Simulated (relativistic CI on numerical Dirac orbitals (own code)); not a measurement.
**Electric-dipole transitions in Ra33+**

Calculated at this level of theory: Dirac-Coulomb-Breit CI, orbitals from a KLI potential per configuration, model QED, unscaled Slater integrals (own radial code, finite nucleus).

Configuration list (outside the closed core [Ar] 3d10): 4s2 4p6 4d10 4f9, 4s2 4p6 4d9 4f10, 4s2 4p6 4d10 4f8 5s, 4s2 4p6 4d8 4f11, 4s2 4p6 4d10 4f7 5s2, 4s2 4p6 4d10 4f8 5p, 4s2 4p5 4d10 4f10, 4s2 4p6 4d10 4f8 5d, 4s 4p6 4d10 4f10, 4p6 4d10 4f11, 4s 4p5 4d10 4f11. Levels of other configurations are missing.

| λ vac (nm) | Lower | Upper | A (s⁻¹) | gf | Branching (%) |
| --- | --- | --- | --- | --- | --- |
| 5.7137 | 4s2 4p6 4d10 4f9 6H°_13/2 [5] | 4s2 4p6 4d10 4f8 5s 4I_11/2 [365] | 5.13e+04 | 3.02e-07 | 3.4 |
| 5.7322 | 4s2 4p6 4d10 4f9 4D°_3/2 [4] | 4s2 4p6 4d10 4f8 5s 2P_1/2 [350] | 4.15e+05 | 4.09e-07 | 18.4 |
| 5.7632 | 4s2 4p6 4d10 4f9 4F°_9/2 [2] | 4s2 4p6 4d10 4f8 5s 4F_7/2 [299] | 7.96e+04 | 3.17e-07 | 4.4 |
| 5.7942 | 4s2 4p6 4d10 4f9 6H°_13/2 [5] | 4s2 4p6 4d10 4f8 5s 4K_15/2 [330] | 2.68e+04 | 2.16e-07 | 3.7 |
| 5.7977 | 4s2 4p6 4d10 4f9 4F°_9/2 [2] | 4s2 4p6 4d10 4f8 5s 6D_7/2 [285] | 3.70e+04 | 1.49e-07 | 3.0 |
| 5.8294 | 4s2 4p6 4d10 4f9 4D°_3/2 [4] | 4s2 4p6 4d10 4f8 5s 4F_3/2 [307] | 9.97e+04 | 2.03e-07 | 5.6 |
| 5.8591 | 4s2 4p6 4d10 4f9 4F°_9/2 [2] | 4s2 4p6 4d10 4f8 5s 4G_11/2 [265] | 1.10e+05 | 6.80e-07 | 6.9 |
| 5.9048 | 4s2 4p6 4d10 4f9 4F°_9/2 [2] | 4s2 4p6 4d10 4f8 5s 4H_9/2 [252] | 1.08e+05 | 5.62e-07 | 6.2 |
| 5.9274 | 4s2 4p6 4d10 4f9 4F°_9/2 [2] | 4s2 4p6 4d10 4f8 5s 2H_11/2 [246] | 9.68e+04 | 6.12e-07 | 6.9 |
| 5.9274 | 4s2 4p6 4d10 4f9 6H°_13/2 [5] | 4s2 4p6 4d10 4f8 5s 4H_11/2 [275] | 1.13e+05 | 7.13e-07 | 9.3 |
| 5.9335 | 4s2 4p6 4d10 4f9 6H°_15/2 [1] | 4s2 4p6 4d10 4f8 5s 6H_13/2 [227] | 5.72e+04 | 4.23e-07 | 4.9 |
| 5.9854 | 4s2 4p6 4d10 4f9 4G°_11/2 [3] | 4s2 4p6 4d10 4f8 5s 4H_11/2 [240] | 6.93e+04 | 4.47e-07 | 6.1 |
| 5.9898 | 4s2 4p6 4d10 4f9 4G°_11/2 [3] | 4s2 4p6 4d10 4f8 5s 4H_13/2 [239] | 3.13e+04 | 2.36e-07 | 2.7 |
| 5.9965 | 4s2 4p6 4d10 4f9 4F°_9/2 [2] | 4s2 4p6 4d10 4f8 5s 4H_11/2 [234] | 2.66e+04 | 1.72e-07 | 1.4 |
| 6.0214 | 4s2 4p6 4d10 4f9 6H°_13/2 [5] | 4s2 4p6 4d10 4f8 5s 6H_15/2 [248] | 6.00e+04 | 5.22e-07 | 7.0 |
| 6.1123 | 4s2 4p6 4d10 4f9 4I°_11/2 [40] | 4s2 4p6 4d10 4f8 5s 2I_13/2 [370] | 1.38e+05 | 1.08e-06 | 11.3 |
| 6.1526 | 4s2 4p6 4d10 4f9 4K°_15/2 [47] | 4s2 4p6 4d10 4f8 5s 2I_13/2 [370] | 1.27e+05 | 1.01e-06 | 10.4 |
| 6.2176 | 4s2 4p6 4d10 4f9 4G°_11/2 [3] | 4s2 4p6 4d10 4f8 5s 6F_11/2 [211] | 1.19e+05 | 8.26e-07 | 9.1 |
| 6.2870 | 4s2 4p6 4d10 4f9 2L°_17/2 [36] | 4s2 4p6 4d10 4f8 5s 2L_17/2 [286] | 9.63e+04 | 1.03e-06 | 9.6 |
| 6.5390 | 4s2 4p6 4d10 4f9 4H°_9/2 [83] | 4s2 4p6 4d10 4f8 5s 4I_11/2 [311] | 2.36e+05 | 1.81e-06 | 14.3 |

Terms are leading LS components. Brackets give the number of a level in order of energy, since labels repeat. The list gives strong lines, with weight on those to low levels, without lines whose two gauges differ by over a factor of 2.5, among the lowest 400 of 9462 levels, so that lines to higher ones, which can be the strongest, are missing. Levels whose partners in the same complex of configurations lie outside the list can be far off, and so can their lines. Rates are taken at the computed energies, electric ones in the length gauge.

At this charge energies of transitions that change n are usually good to better than 1 %, and those within a shell (Δn = 0) to a few per cent. Terms inside the open d or f shell come out 10 to 20 % too wide with unscaled integrals.

LS names give the leading component of a level, which can be under half, so a name can repeat, a term be missing and a line seem to break the LS rules.

Run time: the calculation behind this took 14 s (wall time) on one thread (processor not recorded).
